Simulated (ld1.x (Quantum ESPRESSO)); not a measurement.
## Plane-wave convergence, TM potential for Zr

```
Element                 : Zr (Z = 40)
Generator               : ld1.x (Quantum ESPRESSO) 7.5
Type                    : norm-conserving Troullier–Martins (Kleinman–Bylander form)
Functional              : PBE
Relativity              : scalar-relativistic
Frozen core             : [Ar] 3d10 4s2
Valence charge          : 10
Reference configuration : 4p6 4d2 5s1.5 5p0.5
Partial waves           : 5s (bound): rc 2.75 bohr; 4p (bound): rc 1.75 bohr; 4d (bound): rc 1.85 bohr
Local potential         : the d channel
Core correction         : none
```

Occupied shells without a wave of their own: 5p. They enter only through the test configuration that unscreens the potential.

The pseudo-atom Hamiltonian at the reference potential is diagonalised in spherical Bessel functions j_l(qr) that vanish at 20 bohr, with q² up to the cutoff. All-electron valence levels (Ry): 5s -0.3538, 4p -2.4323, 5p -0.1302, 4d -0.3044.

Q: How do the lowest levels (Ry) of each channel move with the cutoff, and are there ghosts?

A:

| cutoff (Ry) | s #1 | s #2 | p #1 | p #2 | p #3 | d #1 | d #2 | f #1 | f #2 | Σ f·Δε (mRy) |
| --- | --- | --- | --- | --- | --- | --- | --- | --- | --- | --- |
| 8 | -3.2307 | -0.3522 | -2.1180 | -0.1050 | 0.0348 | -0.1127 | 0.0433 | 0.0866 | 0.2006 | 2284.0 |
| 15 | -4.3153 | -0.3537 | -2.4185 | -0.1290 | 0.0283 | -0.2345 | 0.0353 | 0.0866 | 0.2005 | 223.3 |
| 25 | -4.4840 | -0.3538 | -2.4263 | -0.1301 | 0.0281 | -0.2953 | 0.0329 | 0.0866 | 0.2005 | 54.0 |
| 40 | -4.4927 | -0.3538 | -2.4317 | -0.1303 | 0.0280 | -0.3043 | 0.0326 | 0.0866 | 0.2005 | 3.8 |
| 55 | -4.4934 | -0.3538 | -2.4321 | -0.1303 | 0.0280 | -0.3044 | 0.0326 | 0.0866 | 0.2005 | 1.1 |
| 80 | -4.4936 | -0.3538 | -2.4323 | -0.1303 | 0.0280 | -0.3044 | 0.0326 | 0.0866 | 0.2005 | 0.0 |
| 400 | -4.4936 | -0.3538 | -2.4323 | -0.1303 | 0.0280 | -0.3044 | 0.0326 | 0.0866 | 0.2005 | 0.0 |

Result: ghost state, extra bound levels that the all-electron valence spectrum of the same l lacks: s at -61.1 eV (a true bound ghost makes a file unfit for plane-wave use); 10 mRy is reached at 35 Ry and 1 mRy at 60 Ry.

The calculation behind this took 4.2 s of wall time on one thread (processor not recorded).
